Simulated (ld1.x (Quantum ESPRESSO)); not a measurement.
## How hard is this polonium (Po) TM semilocal potential?

| Item | Value |
| --- | --- |
| Element | Po |
| Generator | ld1.x (Quantum ESPRESSO) 7.5 |
| Type | norm-conserving Troullier–Martins (semilocal form) |
| Functional | LDA (PZ) |
| Relativity | scalar-relativistic |
| Frozen core | [Xe] 4f14 5d10 |
| Valence charge | 6 |
| Reference configuration | 6s2 6p4 |
| Partial waves | 6p (bound): rc 2.30 bohr; 6s (bound): rc 1.40 bohr |
| Local potential | the s channel |
| Core correction | none |

The pseudo-atom Hamiltonian at the reference potential is diagonalised in spherical Bessel functions j_l(qr) that vanish at 20 bohr, with q² up to the cutoff. All-electron valence levels (Ry): 6p -0.4275, 6s -1.2640.

Q: How do the lowest levels (Ry) of each channel move with the cutoff, and are there ghosts?

A:

| cutoff (Ry) | p #1 | p #2 | s #1 | Σ f·Δε (mRy) |
| --- | --- | --- | --- | --- |
| 8 | -0.4108 | 0.0276 | -1.0636 | 467.5 |
| 12 | -0.4241 | 0.0268 | -1.0941 | 353.3 |
| 21 | -0.4268 | 0.0266 | -1.1365 | 258.0 |
| 30 | -0.4274 | 0.0266 | -1.2137 | 101.0 |
| 45 | -0.4275 | 0.0266 | -1.2570 | 14.0 |
| 55 | -0.4275 | 0.0266 | -1.2576 | 12.7 |
| 70 | -0.4275 | 0.0266 | -1.2595 | 9.0 |
| 100 | -0.4275 | 0.0266 | -1.2611 | 5.8 |
| 120 | -0.4275 | 0.0266 | -1.2626 | 2.7 |
| 180 | -0.4275 | 0.0266 | -1.2637 | 0.6 |
| 230 | -0.4275 | 0.0266 | -1.2638 | 0.3 |
| 400 | -0.4275 | 0.0266 | -1.2640 | 0.0 |

Result: no extra level below or beside the all-electron valence levels (p, s tested); the semilocal form is local in each channel, so this says nothing of the separable form that plane-wave codes build from it; 10 mRy is reached at 70 Ry and 1 mRy at 180 Ry.

Its largest configuration-test error is +337 meV.

The run behind this took 2 s of wall time on one thread (processor not recorded).
